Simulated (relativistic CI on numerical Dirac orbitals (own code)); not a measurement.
## Electric-dipole transitions in Rf XXIV

Calculated at this level of theory: Dirac-Coulomb-Breit CI, KLI orbitals optimised for each configuration, QED by a radiative potential, unscaled Slater integrals (own radial code, finite nucleus).

Configurations in the expansion (outside the closed core [Xe] 4f14): 5d10 5f 6s2, 5d10 5f2 6s, 5d10 5f 6s 6p, 5d10 6s2 6p, 5d10 5f 6s 6d, 5d10 6s 6p2, 5d10 6s2 5g, 5d9 5f2 6s2, 5d10 5f2 6d, 5d10 5f 6s 6f, 5d10 6s2 6d, 5d10 5f2 5g, 5d10 5f 6p 6d, 5d10 5f 6s 5g, 5d10 5f 6s 6g, 5d10 5f 5g 6p, 5d10 6s2 7s, 5d9 5f 6s2 5g, 5d10 5f 6s 7s, 5d10 6s2 6f, 5d10 6s 6p 6f, 5d10 6s 6d2, 5d10 5f3, 5d9 5f4, 5d10 5f 6p2, 5d10 6p3, 5d10 5g 6p2, 5d9 5f2 6p2, 5d10 5f2 6p, 5d9 5f3 6p, 5d10 6s 6p 6d, 5d10 6p2 6d, 5d10 6p 6d2, 5d10 6s 5g 6p, 5d10 5g 6p 6d. Double excitations out of closed p, d and f shells are left out; levels of such configurations are missing from the list, as are those of other unlisted configurations, and high levels can miss mixing partners. Some configurations lack a partner that the ground configuration has and come out too high, among them 5d10 6s2 7s, 5d9 5f 6s2 5g, 5d10 6s2 6f.

```tsv
λ vac (nm)	Lower	Upper	A (s⁻¹)	log gf	S velocity/length
7.4699	5d10 5f2 6s 4H_7/2 [3]	5d10 5f 6s 5g 4H°_7/2 [370]	5.45e+11	0.56	0.95
7.4865	5d10 5f2 6s 4H_9/2 [4]	5d10 5f 6s 5g 4H°_9/2 [377]	4.78e+11	0.60	0.95
7.5774	5d10 5f2 6s 4H_9/2 [8]	5d10 5f 6s 5g 2G°_9/2 [397]	4.82e+11	0.62	0.95
9.0004	5d10 5f2 6s 4H_9/2 [4]	5d10 5f 6s 6d 4G°_7/2 [192]	2.61e+11	0.40	0.87
9.0308	5d10 5f2 6s 4H_7/2 [3]	5d10 5f 6s 6d 4G°_5/2 [188]	2.53e+11	0.27	0.86
14.039	5d10 5f2 6s 4H_7/2 [3]	5d10 5f2 6p 4G°_5/2 [124]	1.51e+11	0.43	1.45
14.193	5d10 5f2 6s 2I_13/2 [21]	5d10 5f2 6p 2K°_15/2 [159]	1.36e+11	0.82	1.32
14.201	5d10 5f 6s2 2F°_7/2 [2]	5d10 5f 6s 6p 2D_5/2 [120]	1.82e+11	0.52	0.78
14.230	5d10 5f2 6s 4F_5/2 [6]	5d10 5f2 6p 4G°_7/2 [127]	1.03e+11	0.40	1.37
14.231	5d10 5f 6s2 2F°_5/2 [1]	5d10 5f 6s 6p 2D_3/2 [115]	1.59e+11	0.29	0.78
14.243	5d10 5f2 6s 4H_13/2 [14]	5d10 5f2 6p 4I°_15/2 [144]	1.39e+11	0.83	1.33
14.270	5d10 5f2 6s 4H_9/2 [4]	5d10 5f2 6p 4I°_11/2 [123]	1.31e+11	0.68	1.35
14.272	5d10 5f2 6s 4H_11/2 [7]	5d10 5f2 6p 4I°_13/2 [131]	1.30e+11	0.75	1.35
14.302	5d10 5f 6s2 2F°_5/2 [1]	5d10 5f 6s 6p 2G_7/2 [114]	1.54e+11	0.58	0.68
14.330	5d10 5f 6s2 2F°_7/2 [2]	5d10 5f 6s 6p 2G_9/2 [119]	1.87e+11	0.76	0.68
14.330	5d10 5f2 6s 4H_7/2 [3]	5d10 5f2 6p 4H°_7/2 [121]	9.17e+10	0.35	1.45
14.420	5d10 5f2 6s 2H_9/2 [10]	5d10 5f2 6p 4G°_11/2 [132]	9.36e+10	0.54	1.37
14.470	5d10 5f2 6s 4H_9/2 [4]	5d10 5f2 6p 2H°_9/2 [122]	8.47e+10	0.42	1.47
14.477	5d10 5f 6s2 2F°_7/2 [2]	5d10 5f 6s 6p 2F_7/2 [118]	1.74e+11	0.64	0.72
14.564	5d10 5f 6s2 2F°_5/2 [1]	5d10 5f 6s 6p 2F_5/2 [109]	1.46e+11	0.44	0.72
```

Terms are leading LS components. Brackets give the number of a level in order of energy, since labels repeat. The list gives strong lines, with weight on those to low levels, among the lowest 400 of 6356 levels, so that lines to higher ones, which can be the strongest, are missing. Levels whose partners in the same complex of configurations lie outside the list can be far off, and so can their lines. Rates are taken at the computed energies, electric ones in the length gauge. A velocity-to-length ratio far from 1 marks an uncertain rate.

At this charge transitions that keep the count of f electrons are usually good to a few per cent. Terms inside the open d or f shell come out 10 to 20 % too wide with unscaled integrals. Levels that differ in their count of f electrons can be misplaced by several ten thousand cm⁻¹, since the correlation energy of f electrons is missing or only estimated; rates across such gaps can be off by orders of magnitude.

LS names give the leading component of a level, which can be under half, so a name can repeat, a term be missing and a line seem to break the LS rules.

Cost: the calculation behind this took 13 s (wall time) on one thread of Arm Neoverse V1. The host was shared with other jobs, which can slow a run.
